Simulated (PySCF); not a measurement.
A species of formula C4H9FOSi has this rotational fingerprint, computed with wB97X-D/def2-SVPD in PySCF (dipole) on a GFN2-xTB geometry, gas phase:

```
Rotational constants : A = 4965, B = 1331, C = 1113 MHz
Dipole components    : |μa| = 1.57 D, |μb| = 0.74 D, |μc| = 0.26 D
Inertial defect      : -27.52 u·Å²
κ                    : -0.89
```

Question: Which structure is it? (One computed conformer of each.)
A. `[F:1][CH2:2][C@H:3]1[CH2:4][CH2:5][SiH2:6][O:7]1` with F1–C2–C3–C4 66°, C2–C3–C4–C5 158°, C3–C4–C5–Si6 -33°, C4–C5–Si6–O7 19°, C5–Si6–O7–C3 2°
B. `[CH3:1][CH2:2][O:3]/[CH:4]=[CH:5]\[SiH2:6][F:7]` with C1–C2–O3–C4 -176°, C2–O3–C4–C5 -176°, C4–C5–Si6–F7 175°

Answer: A. It is FC[C@H]1CC[SiH2]O1, an asymmetric top, point group C1. The candidates at the same level (rigid rotor, commonest isotopes):

```json
{"SMILES": "CCO/C=C\\[SiH2]F", "A (MHz)": "6158", "B (MHz)": "823.4", "C (MHz)": "740.0", "μa (D)": "4.22", "μb (D)": "0.91", "μc (D)": "0.02", "Δ (u·Å²)": "-12.91", "point group": "near Cs", "rotor": "near-prolate asymmetric top"}
{"SMILES": "FC[C@H]1CC[SiH2]O1", "A (MHz)": "4965", "B (MHz)": "1331", "C (MHz)": "1113", "μa (D)": "1.57", "μb (D)": "0.74", "μc (D)": "0.26", "Δ (u·Å²)": "-27.52", "point group": "C1", "rotor": "asymmetric top"}
```

`CCO/C=C\[SiH2]F` has B 38 % too low. No structure here is proved a minimum.

Of two timed runs behind this (TDDFT wB97X-D/def2-SVPD; inputs of 16 atoms), the shorter took 42 s of wall time and the longer 90 s, on one thread of Arm Neoverse N1 or Arm Neoverse V1. The hosts were shared with other jobs.
